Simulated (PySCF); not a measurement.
C₂H₁₂N₂Si₂, SMILES [Si@H](N(C)[SiH3])(C)N.

Geometry: ωB97X-D3(BJ)/def2-SVP. The structure was generated by enumeration; whether it is a known compound was not checked. One conformer was computed; it need not be the lowest.

Two levels are set side by side: PBE/def2-TZVP (PySCF) and PBE0/def2-TZVP (PySCF). Same geometry, gas phase. Differences are taken from unrounded values.

```
quantity                      PBE0
---------------------------  -----
orbital gap (eV)              7.35
highest occupied level (eV)  -6.65
lowest empty level (eV)       0.70
dipole moment (D)             1.29
```

**Question.** What does PBE give, and how far is it from PBE0? (The exact figures need the calculation; the answer reports its results.)

**Answer.** 
```
quantity                       PBE  PBE minus PBE0
---------------------------  -----  --------------
orbital gap (eV)              5.23           -2.12
highest occupied level (eV)  -5.36            1.29
lowest empty level (eV)      -0.12           -0.83
dipole moment (D)             1.31            0.02
```

Without exact exchange PBE keeps part of each electron's self-repulsion, which lifts occupied levels and narrows the gap. Differences between two approximate levels are no errors against the true value.

Rough cost on one machine, each run with all the roots and properties that it gave: PBE0 against PBE within a factor of 2.
